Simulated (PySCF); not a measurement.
The multiplicity is imposed and other spin states were not computed.

Z-matrix (Å, degrees):
```
Zn
N 1 2.1794
H 2 1.0255 1 115.36
H 2 1.0258 3 106.47 1 135.14
H 2 1.0394 3 109.62 4 117.43
N 1 2.1806 2 148.29 3 -116.51
H 6 1.0255 1 115.31 2 116.51
H 6 1.0258 7 106.44 1 -134.68
H 6 1.0391 7 109.67 8 -117.50
N 1 2.1822 2 86.38 3 166.30
H 10 1.0258 1 118.68 2 -39.68
H 10 1.0258 11 106.53 4 166.02
H 10 1.0428 11 108.81 12 117.08
N 1 2.2195 2 86.83 3 -38.10
H 14 1.0256 1 116.56 2 -9.48
H 14 1.0256 15 105.55 3 153.54
H 14 1.0294 15 108.71 16 116.90
Cl 13 2.2656 10 135.62 11 122.48
Cl 1 2.2673 2 105.94 3 51.46
```
Charge 0, multiplicity 1.

Predict the LUMO, charge on the central atom (Mulliken), dipole moment, charge on the central atom (meta-Löwdin) and total energy from TPSSh-D3(BJ)/def2-TZVP // TPSS-D3(BJ)/def2-SVP in PySCF.


```yaml
LUMO: -0.42 eV
charge on the central atom (Mulliken): 0.58 e
dipole_moment: 0.51 D
charge on the central atom (meta-Löwdin): 1.27 e
total_energy: -2926.3828 Ha
```
